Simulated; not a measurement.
The numbers below are computed, except where a source is named.
Problem. The thorium ion Th5+ is in [Hg] 6p5. Code: a radial shooting solver on a logarithmic mesh with Libxc functionals. Model: scalar-relativistic Kohn-Sham, BLYP, spin-polarised, spherical densities, finite nucleus; Fermi nuclear charge, rms radius of each element as measured or else 0.836 A^(1/3) + 0.57 fm. Open shells are filled with parallel spins first. One electron is removed from 6s, 5p, 5d, 6p in turn, with full relaxation. Which removal costs least, and what does each cost?

Solution. 6p 72.391 eV; 6s 97.462 eV; 5d 147.59 eV; 5p 248.60 eV. The 6p electron leaves first.

Run times: 5 timed runs behind this took 0.38 to 0.55 s of wall time each (median 0.38 s), on one thread (processor not recorded).
